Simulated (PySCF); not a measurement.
In(F)2(OH)(OH2) (F₂H₃InO₂), SMILES O.[F][In]([OH])[F] (of its parts, which are bonded in the computed structure), neutral, multiplicity 1.

Geometry optimised at PBE-D3(BJ)/def2-SVP. The def2 effective core potentials stand for the cores of In; spin–orbit coupling is left out. The values are those of a single conformer.

All values below come from PBE-D3(BJ)/def2-SVP run with PySCF.

Frequencies are harmonic and unscaled.

```json
[
 {"mode": "1", "ν (cm⁻¹)": "68", "IR (km/mol)": "3.8", "moving atoms (share of kinetic energy)": "O 68 %, F 17 %, H 9 %"},
 {"mode": "2", "ν (cm⁻¹)": "102", "IR (km/mol)": "20.5", "moving atoms (share of kinetic energy)": "O 50 %, F 34 %, In 9 %"},
 {"mode": "3", "ν (cm⁻¹)": "106", "IR (km/mol)": "13.2", "moving atoms (share of kinetic energy)": "F 68 %, In 18 %, O 9 %"},
 {"mode": "4", "ν (cm⁻¹)": "119", "IR (km/mol)": "10.1", "moving atoms (share of kinetic energy)": "F 43 %, O 34 %, In 20 %"},
 {"mode": "5", "ν (cm⁻¹)": "205", "IR (km/mol)": "94.2", "moving atoms (share of kinetic energy)": "H 78 %, O 15 %"},
 {"mode": "6", "ν (cm⁻¹)": "223", "IR (km/mol)": "40.5", "moving atoms (share of kinetic energy)": "F 50 %, O 19 %, H 18 %, In 13 %"},
 {"mode": "7", "ν (cm⁻¹)": "294", "IR (km/mol)": "20.2", "moving atoms (share of kinetic energy)": "O 75 %, H 11 %, In 9 %"},
 {"mode": "8", "ν (cm⁻¹)": "405", "IR (km/mol)": "85.8", "moving atoms (share of kinetic energy)": "H 94 %"},
 {"mode": "9", "ν (cm⁻¹)": "532", "IR (km/mol)": "25.7", "moving atoms (share of kinetic energy)": "F 79 %, O 16 %"},
 {"mode": "10", "ν (cm⁻¹)": "562", "IR (km/mol)": "155.3", "moving atoms (share of kinetic energy)": "H 79 %, F 10 %, O 10 %"},
 {"mode": "11", "ν (cm⁻¹)": "572", "IR (km/mol)": "29.7", "moving atoms (share of kinetic energy)": "O 47 %, F 37 %, In 11 %"},
 {"mode": "12", "ν (cm⁻¹)": "607", "IR (km/mol)": "78.7", "moving atoms (share of kinetic energy)": "F 46 %, O 29 %, In 20 %"},
 {"mode": "13", "ν (cm⁻¹)": "848", "IR (km/mol)": "82.4", "moving atoms (share of kinetic energy)": "H 94 %"},
 {"mode": "14", "ν (cm⁻¹)": "872", "IR (km/mol)": "184.3", "moving atoms (share of kinetic energy)": "H 92 %"},
 {"mode": "15", "ν (cm⁻¹)": "1569", "IR (km/mol)": "54.2", "moving atoms (share of kinetic energy)": "H 94 %"},
 {"mode": "16", "ν (cm⁻¹)": "3284", "IR (km/mol)": "203.8", "moving atoms (share of kinetic energy)": "H 95 %"},
 {"mode": "17", "ν (cm⁻¹)": "3700", "IR (km/mol)": "46.6", "moving atoms (share of kinetic energy)": "H 94 %"},
 {"mode": "18", "ν (cm⁻¹)": "3706", "IR (km/mol)": "97.3", "moving atoms (share of kinetic energy)": "H 94 %"}
]
```
